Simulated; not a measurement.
Isoelectronic series with 10 electrons, all held in the configuration [Ne], which need not be the ground one along the series. Method: Dirac Kohn-Sham, LDA (Slater exchange, Perdew-Wang correlation), spin-unpolarised, spherical densities, finite nucleus; Fermi nuclear charge, rms radius of each element as measured or else 0.836 A^(1/3) + 0.57 fm; computed with a radial shooting solver on a logarithmic mesh with Libxc functionals. Total energies (hartree) and orbital eigenvalues (Ry) (* marks an orbital that is empty in some or all of the ions):

[
 {"ion": "Tm59+", "E (hartree)": "-9479.9342", "3s1/2*": "-446.6686", "2p3/2": "-971.1923", "2p1/2": "-1046.004"},
 {"ion": "Hf62+", "E (hartree)": "-10413.3414", "3s1/2*": "-494.8144", "2p3/2": "-1068.719", "2p1/2": "-1159.603"},
 {"ion": "Re65+", "E (hartree)": "-11401.1501", "3s1/2*": "-546.0008", "2p3/2": "-1171.092", "2p1/2": "-1280.792"},
 {"ion": "Pt68+", "E (hartree)": "-12445.6599", "3s1/2*": "-600.3627", "2p3/2": "-1278.349", "2p1/2": "-1409.997"},
 {"ion": "Tl71+", "E (hartree)": "-13549.5799", "3s1/2*": "-658.0558", "2p3/2": "-1390.528", "2p1/2": "-1547.702"},
 {"ion": "Po74+", "E (hartree)": "-14715.8483", "3s1/2*": "-719.2512", "2p3/2": "-1507.667", "2p1/2": "-1694.460"},
 {"ion": "Fr77+", "E (hartree)": "-15947.7921", "3s1/2*": "-784.1418", "2p3/2": "-1629.809", "2p1/2": "-1850.903"},
 {"ion": "Th80+", "E (hartree)": "-17249.4702", "3s1/2*": "-852.9567", "2p3/2": "-1756.997", "2p1/2": "-2017.763"},
 {"ion": "Np83+", "E (hartree)": "-18625.8169", "3s1/2*": "-925.9697", "2p3/2": "-1889.276", "2p1/2": "-2195.892"},
 {"ion": "Cm86+", "E (hartree)": "-20080.9694", "3s1/2*": "-1003.432", "2p3/2": "-2026.694", "2p1/2": "-2386.271"},
 {"ion": "Es89+", "E (hartree)": "-21621.4787", "3s1/2*": "-1085.704", "2p3/2": "-2169.299", "2p1/2": "-2590.077"},
 {"ion": "No92+", "E (hartree)": "-23253.8801", "3s1/2*": "-1173.156", "2p3/2": "-2317.144", "2p1/2": "-2808.694"},
 {"ion": "Db95+", "E (hartree)": "-24986.0396", "3s1/2*": "-1266.226", "2p3/2": "-2470.280", "2p1/2": "-3043.787"},
 {"ion": "Hs98+", "E (hartree)": "-26828.4347", "3s1/2*": "-1365.478", "2p3/2": "-2628.761", "2p1/2": "-3297.406"},
 {"ion": "Rg101+", "E (hartree)": "-28789.6476", "3s1/2*": "-1471.397", "2p3/2": "-2792.648", "2p1/2": "-3571.971"},
 {"ion": "Fl104+", "E (hartree)": "-30884.9567", "3s1/2*": "-1584.775", "2p3/2": "-2961.994", "2p1/2": "-3870.623"}
]

Run times: 16 timed runs behind this took 0.05 to 0.06 s of wall time each (median 0.06 s), on one thread (processor not recorded).
